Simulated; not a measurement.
Consider the ligand exchange at the Si–C bond: `N=CC(F)[SiH3]` + `CCBS` → `CCBS[SiH3]` + `N=CCF`.

Computed with an electronic-structure code on PBE0-D4/def2-TZVP structures; ΔE is electronic, products minus reactants. CCSD(T)/CBS is the MP2 limit (def2-TZVPP, def2-QZVPP) plus CCSD(T) − MP2 in def2-TZVPP, frozen cores. This one scheme is used for every species. Functionals use def2-TZVPP. B3LYP here is the variant with VWN-RPA as its local correlation; programs differ in this. HSE06 is defined as in plane-wave codes. One conformer a species, not always the lowest.

CCSD(T)/CBS gives -18.5 kcal/mol.

Problem. Another level gave -16.3 kcal/mol. Which?
A. HSE06-D4/def2-TZVPP
B. HF/def2-TZVPP
C. BLYP/def2-TZVPP
D. B3LYP-D4/def2-TZVPP

Solution. C. BLYP -16.3, HSE06-D4 -18.6, B3LYP-D4 -17.4, HF/def2-TZVPP -20.1 kcal/mol.

Problem. What do rigid-rotor, harmonic-oscillator terms from PBE0-D4/def2-TZVP frequencies (298.15 K, 1 bar) make of the CCSD(T)/CBS value? (Best estimate.)

Solution. The program gave: ΔZPE = +2.0 kcal/mol, ΔH = -16.4 kcal/mol, ΔS = 2 J/(mol·K), ΔG = -16.6 kcal/mol. Modes under 50 cm⁻¹ make the entropy rough.

Largest T1 diagnostic among the species: 0.013.

From r2SCAN to r2SCAN0 (25 % exact exchange), in def2-TZVPP and without D4, ΔE moves by −0.9 kcal/mol. At CCSD(T), def2-SVP lies +1.3 kcal/mol from the extrapolated value and def2-TZVPP +0.4 kcal/mol. In def2-TZVPP, CCSD(T) changes the Hartree–Fock value by +2.0 kcal/mol (the triples alone add +0.2 kcal/mol) and MP2 changes it by +0.8 kcal/mol.

CCSD(T)/CBS has its own doubt, a few kJ/mol and more with outer-core shells, so smaller differences from it don't rank the levels.

Wall times of runs on species here (8 to 14 atoms): PBE0-D4/def2-TZVPP single point (4 runs), 2.3 to 4.4 s each; B3LYP-D4/def2-TZVPP single point (4 runs), 2.8 to 7.5 s each; PBE0-D4/def2-TZVP relaxation (4 runs), 15 to 47 s each; PBE0-D4/def2-TZVP vibrational analysis (4 runs), 74 s to 4.3 min each. They ran on 2 to 4 threads of Arm Neoverse V1 or Arm Neoverse V2 (where recorded). Some hosts were shared, so the times are rough. The program was a development build.
